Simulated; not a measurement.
Program: an electronic-structure code. Geometries: PBE0-D4/def2-TZVP. ΔE: electronic, gas phase. CCSD(T)/CBS adds triple-zeta CCSD(T) − MP2 to the extrapolated MP2 energy (def2 sets, frozen cores). DFT in def2-TZVPP. B3LYP here is the variant with VWN-RPA as its local correlation; programs differ in this. For Ge outer-core shells are correlated without core-valence functions, which leaves a few kJ/mol of doubt a bond. Scalar relativity is left out up to krypton. One conformer a species, not always the lowest.

Consider the redistribution: `[GeH3][CH]1BOB1` + `CO[SiH2]SC` → `CO[SiH2][S][GeH3]` + `CC1BOB1`.

| level | ΔE (kJ/mol) | difference from CCSD(T)/CBS |
| --- | --- | --- |
| PBE-D4 | -42.2 | -3.0 |
| r2SCAN-D4 | -42.8 | -3.6 |
| PBE0-D4 | -44.8 | -5.6 |
| B3LYP-D4 | -43.5 | -4.3 |
| ωB97X-V | -43.5 | -4.3 |
| ωB97M-V | -43.5 | -4.3 |
| B2PLYP | -42.1 | -2.9 |
| PBE | -42.6 | -3.4 |
| r2SCAN | -42.8 | -3.6 |
| PBE0 | -45.1 | -5.9 |
| B3LYP | -44.3 | -5.1 |
| HF/def2-TZVPP | -50.3 | -11.1 |
| MP2/def2-TZVPP | -37.9 | 1.3 |
| SCS-MP2/def2-TZVPP | -38.6 | 0.6 |
| CCSD/def2-TZVPP | -41.0 | -1.8 |
| CCSD(T)/def2-TZVPP | -39.2 | 0.0 |
| HF/def2-QZVPP | -50.4 | -11.2 |
| MP2/def2-QZVPP | -38.0 | 1.2 |
| SCS-MP2/def2-QZVPP | -38.8 | 0.4 |
| HF/CBS(def2) | -50.4 | -11.2 |
| MP2/CBS(def2) | -37.9 | 1.3 |
| CCSD/CBS(def2) | -41.1 | -1.9 |
| CCSD(T)/CBS | -39.2 | 0 |

Largest T1 diagnostic among the species: 0.014.

In def2-TZVPP, CCSD(T) changes the Hartree–Fock value by +11.1 kJ/mol (the triples alone add +1.9 kJ/mol) and MP2 changes it by +12.4 kJ/mol.

CCSD(T)/CBS has its own doubt, a few kJ/mol and more with outer-core shells, so smaller differences from it don't rank the levels.

Wall-clock times of runs on species here (11 to 13 atoms): PBE-D4/def2-TZVPP single point (4 runs), 1.6 to 10 s each on 2 to 4 threads, plus one NVIDIA H100 GPU for 2 of the runs; PBE0-D4/def2-TZVP vibrational analysis (3 runs), 98 s to 3 min each on 2 to 4 threads, plus one NVIDIA H100 GPU for one of the runs. They ran on various AMD EPYC and Intel Xeon processors. The hosts and some GPUs were shared, and the program was a development build.
